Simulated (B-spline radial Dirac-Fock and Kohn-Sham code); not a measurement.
## Core and valence levels of Fm

System: the free fermium atom, configuration [Rn] 5f11 6d1 7s2 (not the ground configuration); nuclear rms radius 5.8852 fm (A = 257).

Calculated with a B-spline atomic structure program, using Dirac-Fock energy differences between relaxed states, corrected for Breit and QED terms. The model has no electron correlation. Energies are counted from the vacuum level. Subshells whose hole state is unreliable or did not converge are left out.

All terms are in eV, carry their sign (relaxation lowers the binding energy) and add up to the binding energy; ⟨r⟩ is the mean radius of the orbital in the initial state.

```
  subshell  −ε (Koopmans)  relaxation    Breit  self-energy  vacuum polarisation  binding energy  ⟨r⟩ (bohr)
    K (1s)       143037.2     -116.56  -645.21      -483.79               137.63        141929.3       0.012
   L1 (2s)        27810.4      -71.10   -83.85       -84.06                23.44         27594.9       0.049
L2 (2p1/2)        26875.6      -77.63  -139.09       -11.23                 3.76         26651.4       0.040
L3 (2p3/2)        21023.7      -69.63   -68.80        -7.84                -0.66         20876.8       0.051
   M1 (3s)         7299.3      -42.37   -17.22       -19.75                 5.57          7225.6       0.129
M2 (3p1/2)         6871.1      -44.23   -28.89        -3.18                 1.00          6795.8       0.121
M3 (3p3/2)         5481.4      -39.79   -13.35        -2.16                -0.21          5425.9       0.141
M4 (3d3/2)         4820.6      -43.87   -12.36         1.15                -0.24          4765.2       0.121
M5 (3d5/2)         4555.3      -42.48    -8.21         0.50                -0.22          4504.9       0.127
   N1 (4s)         1999.7      -22.22    -4.17        -5.42                 1.54          1969.4       0.279
N2 (4p1/2)         1800.1      -22.51    -7.11        -0.77                 0.26          1769.9       0.276
N3 (4p3/2)         1418.5      -20.15    -2.79        -0.51                -0.08          1394.9       0.314
N4 (4d3/2)         1104.7      -20.63    -2.23         0.36                -0.08          1082.1       0.308
N5 (4d5/2)         1036.6      -19.97    -1.19         0.19                -0.07          1015.5       0.318
   O1 (5s)          480.6      -10.89    -1.00        -1.43                 0.41           467.7       0.571
O2 (5p1/2)          396.2      -10.57    -1.66        -0.16                 0.06           383.9       0.589
O3 (5p3/2)          298.2       -9.12    -0.53        -0.09                -0.03           288.5       0.667
O4 (5d3/2)          172.4       -8.21    -0.31         0.11                -0.03           164.0       0.731
O5 (5d5/2)          157.4       -7.78    -0.08         0.08                -0.02           149.6       0.758
 O6,7 (5f)          17.91       -5.17     0.13         0.07                -0.01           12.92       1.075
   P1 (6s)          76.34       -3.47    -0.18        -0.28                 0.08           72.49       1.261
P2 (6p1/2)          48.41       -3.12    -0.26        -0.01                 0.01           45.02       1.390
P3 (6p3/2)          31.41       -2.29    -0.05         0.01                -0.01           29.07       1.660
 P4,5 (6d)           4.50       -0.56     0.01         0.02                -0.01            3.96       3.200
   Q1 (7s)           6.34       -0.33    -0.01        -0.02                 0.01            5.98       3.846
```

For the deepest level, K (1s), the Breit terms make up -0.455 % of the binding energy, QED -0.244 % and orbital relaxation -0.082 %.
